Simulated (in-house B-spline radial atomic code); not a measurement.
Ionising No7+ with different functionals

Computed with a B-spline radial code for spherical atoms: four-component Dirac-Coulomb Hamiltonian, Fermi nucleus of rms radius 5.89892 fm, spin-restricted, spherical fractional occupations for the functionals. The ionisation energy is the difference of two self-consistent energies, [Rn] 5f9 → [Rn] 5f8, without Breit or QED terms; ε is the level of the shell that loses the electron (mean over j). The electron is taken from both j subshells in proportion to 2j + 1, so the result is a j average, not the step between ground levels.

Hybrids are left out here: with spherical fractional occupations of an open shell their exact exchange keeps a self-interaction that integer-occupation calculations don't have.

| method | rung | ΔSCF (eV) | -ε(5f) (eV) |
| --- | --- | --- | --- |
| LDA VWN5 | LDA | 123.20 | 112.49 |
| relativistic LDA | LDA | 123.47 | 112.75 |
| LDA PW92 | LDA | 123.19 | 112.48 |
| LDA exchange-only | LDA | 121.13 | 110.45 |
| PBE | GGA | 122.95 | 112.24 |
| PBEsol | GGA | 122.98 | 112.27 |
| BLYP | GGA | 122.61 | 111.91 |
| RPBE | GGA | 122.91 | 112.20 |
| PW91 | GGA | 123.03 | 112.32 |
| BP86 | GGA | 123.03 | 112.32 |
| AM05 | GGA | 123.03 | 112.31 |
| OLYP | GGA | 123.70 | 112.95 |

(1) How do they compare with the NIST value?

Results:

(1) NIST lists 119 eV ± 2.1 (tabulated theory, ground level to ground level). Errors run from +2.13 to +4.70 eV. The correlated functionals all miss on the same side by more than they spread, so the cause is common to them (Breit-QED terms, spin polarisation, the choice among j levels, multiplet and fine-structure energies, or a listed next ion that isn't the cheapest removal here) and closeness doesn't rank the functionals.

Timing: 12 timed runs behind this needed 2.5 to 2.8 s of wall time each (median 2.6 s), on one thread (processor not recorded).
